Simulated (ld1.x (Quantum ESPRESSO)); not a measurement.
How hard is this Th (Z = 90) TM potential?

ld1.x (Quantum ESPRESSO) 7.5 input, shortened:

```
&input
   title='Th', zed=90., rel=1, dft='PBE', iswitch=3,
   config='[Rn] 5f0 6d2 7s1.75 7p0.25'
 /
 &inputp
   pseudotype=2, tm=.true., lloc=2,
   nlcc=.true., new_core_ps=.true.
 /
4
7S  1  0   1.75   0.00  2.75  2.75  0.0
7P  2  1   0.25   0.00  4.00  4.00  0.0
5F  4  3   0.00   0.00  1.40  1.40  0.0
6D  3  2   2.00   0.00  3.75  3.75  0.0
 &test
   configts(1)='5f0 6d2 7s1.75 7p0.25'
 /
```

The pseudo-atom Hamiltonian at the reference potential is diagonalised in spherical Bessel functions j_l(qr) that vanish at 20 bohr, with q² up to the cutoff. All-electron valence levels (Ry): 7s -0.3400, 7p -0.1041, 5f -0.3043, 6d -0.2466.

Problem. How do the lowest levels (Ry) of each channel move with the cutoff, and are there ghosts?

Solution.

| cutoff (Ry) | s #1 | s #2 | p #1 | p #2 | f #1 | d #1 | Σ f·Δε (mRy) |
| --- | --- | --- | --- | --- | --- | --- | --- |
| 8 | -0.6608 | -0.3315 | -0.1040 | 0.0307 | 0.0816 | -0.2439 | 20.4 |
| 12 | -0.6912 | -0.3385 | -0.1041 | 0.0279 | 0.0815 | -0.2465 | 2.7 |
| 18 | -0.6944 | -0.3392 | -0.1041 | 0.0279 | 0.0814 | -0.2466 | 1.5 |
| 21 | -0.6947 | -0.3393 | -0.1041 | 0.0279 | 0.0814 | -0.2466 | 1.3 |
| 30 | -0.6955 | -0.3397 | -0.1041 | 0.0279 | 0.0811 | -0.2466 | 0.6 |
| 40 | -0.6958 | -0.3398 | -0.1041 | 0.0279 | 0.0790 | -0.2466 | 0.4 |
| 400 | -0.6963 | -0.3400 | -0.1041 | 0.0279 | -0.3043 | -0.2466 | 0.0 |

Result: ghost state, extra bound levels that the all-electron valence spectrum of the same l lacks: s at -9.5 eV (a true bound ghost makes a file unfit for plane-wave use); 10 mRy is reached at 10 Ry and 1 mRy at 30 Ry.

The cutoffs count occupied waves only; the empty 5f level needs 90 Ry at the loose tolerance. 1 of 7 tests not solved or not reliable.

The run behind this needed 4.8 s of wall time on one thread (processor not recorded).
